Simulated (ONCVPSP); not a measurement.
What the settings do to the ONCV potential of polonium

Base potential:

```
Element                 : polonium
Generator               : ONCVPSP 4.0.1
Type                    : optimised norm-conserving Vanderbilt (ONCV)
Functional              : LDA (Perdew-Wang 92)
Relativity              : fully relativistic
Frozen core             : [Kr] 4d10 4f14
Valence charge          : 24
Reference configuration : 5s2 5p6 5d10 6s2 6p3 (charge +1)
Partial waves           : 5s+6s: rc 1.05 bohr, ncon 4, nbas 8, qcut 8.9 1/bohr, 2 projectors; 5p+6p: rc 1.25 bohr, ncon 4, nbas 7, qcut 8.5 1/bohr, 2 projectors; 5d: rc 1.70 bohr, ncon 4, nbas 8, qcut 7.5 1/bohr, 1 projector
Local potential         : polynomial inside 0.90 bohr (lpopt 5, dvloc0 1 Ha)
Core correction         : Teter function, fcfact 4.25, rcfact 1.35
```

Open shells are filled in proportion to 2j + 1.

All-electron outer shells of the reference configuration (LDA (PZ), scalar-relativistic, ld1.x):

```
shell  level (eV)  outermost node (bohr)  outermost maximum (bohr)
   4d     -467.40                   0.18                      0.38
   4f     -182.13                      –                      0.34
   5s     -180.74                   0.43                      0.76
   5p     -114.88                   0.47                      0.83
   5d      -41.90                   0.50                      0.99
   6s      -25.31                   0.96                      1.77
   6p      -13.22                   1.10                      2.24
```

Cutoffs, loose and tight: the cutoffs (Ha) at which the residual kinetic energy of the hardest occupied pseudo-wave falls to 1 and 0.1 mHa per electron. They do not see the model core or the augmentation charge, which bear on the density cutoff. Test errors are all-electron minus pseudo excitation energies from the reference, over the configurations 5s2 5p6 5d10 6s2 6p4; 5s2 5p6 5d10 6s2 6p2; 5s2 5p6 5d10 6s2 6p1; 5s2 5p5 5d10 6s2 6p4. A dash means not determined; rows that change the core or the reference have their own tests. The largest error is taken over the tests solved by every variant that gives reliable tests at all: 5s2 5p6 5d10 6s2 6p1; 5s2 5p6 5d10 6s2 6p2; 5s2 5p6 5d10 6s2 6p4.

A true bound ghost makes a file unfit for plane-wave use even where its test errors are small: the radial tests pick states by their node count and pass the ghost by.

```csv
change,outcome,"cutoff, loose","cutoff, tight",bound ghosts,GHOST(+) flags above zero,largest test error (meV)
base,generated,58 Ha,154 Ha,none,"s, p3/2",-0.6
"local potential polynomial inside 0.90 bohr (lpopt 5, dvloc0 -1 Ha)",generated,58 Ha,154 Ha,none,"s, p3/2",+0.7
"local potential polynomial inside 0.90 bohr (lpopt 5, dvloc0 0.5 Ha)",generated,58 Ha,154 Ha,none,"s, p3/2",-0.6
"local potential polynomial inside 0.90 bohr (lpopt 5, dvloc0 2.5 Ha)",generated,58 Ha,154 Ha,none,s,-0.6
"local potential polynomial inside 0.90 bohr (lpopt 5, dvloc0 4.5 Ha)",generated,58 Ha,154 Ha,none,s,-0.6
"local potential polynomial inside 0.90 bohr (lpopt 5, dvloc0 6 Ha)",generated,58 Ha,154 Ha,none,s,-0.6
"local potential polynomial inside 0.90 bohr (lpopt 5, dvloc0 7.5 Ha)",generated,58 Ha,154 Ha,none,s,-0.6
"local potential polynomial inside 0.90 bohr (lpopt 5, dvloc0 9 Ha)",generated,58 Ha,154 Ha,none,s,-0.6
```

What comes out with this change to the base: local potential polynomial inside 0.90 bohr (lpopt 5, dvloc0 -2.5 Ha)?

outcome: generated; cutoff, loose: 58 Ha; cutoff, tight: 154 Ha; bound ghosts: s; GHOST(+) flags above zero: p3/2; largest test error (meV): +3.5.

Reading the sweep of the dvloc0 (base included, trends over the rows without a ghost): The loose cutoff stays near 58 Ha. The median size of the test errors (rows with all tests solved) stays near 0.6 meV. Bound ghosts are found at -2.5 Ha.

Run times: 9 timed runs behind this took 16 to 19 s of wall time each (median 17 s), on one thread (processor not recorded).
